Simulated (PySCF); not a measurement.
**Relativistic terms along the 14-electron series**

Hartree-Fock calculated with PySCF 2.14 for the closed shells 1s1/2, 2s1/2, 2p1/2, 2p3/2, 3s1/2, 3p1/2, each ion in its own even-tempered s, p basis with a Gaussian nucleus. DC is four-component Dirac-Coulomb; Gaunt and Breit enter at first order (for levels, after relaxing the spinors in their mean field); X2C-1e keeps the bare 1/r₁₂; QED is absent.

```csv
ion,E(DC) (hartree),X2C-1e − DC (hartree),Gaunt (hartree),Breit (hartree)
Mo²⁸⁺,-3485.955,0.6882,2.439,2.220
Ag³³⁺,-4455.030,0.9772,3.520,3.202
Te³⁸⁺,-5553.776,1.341,4.894,4.449
La⁴³⁺,-6787.380,1.791,6.604,6.003
Gd⁵⁰⁺,-8752.902,2.593,9.651,8.774
Yb⁵⁶⁺,-10673.481,3.473,12.97,11.80
Bi⁶⁹⁺,-15669.489,6.203,22.96,20.92
Cm⁸²⁺,-22027.149,10.67,38.09,34.81
```

Problem. Estimate the missing row, Pt⁶⁴⁺.

Solution. The calculation gives E(DC) (hartree) -13603.459; X2C-1e − DC (hartree) 4.996; Gaunt (hartree) 18.61; Breit (hartree) 16.94.

Problem. With what power of Z does each term grow between Z = 47 and Z = 96?

Solution. X2C-1e − DC: 3.35; Gaunt: 3.33; Breit: 3.34. One-electron relativistic terms scale as Z⁴α² at low Z and faster as Zα grows; two-electron ones (picture change, Gaunt, Breit) as Z³α².

Cost: 9 timed runs behind this took 1.7 to 4 min of wall time each (median 2.6 min), on one thread of various Arm Neoverse and Intel Xeon processors. The hosts were shared with other jobs, which can slow a run.
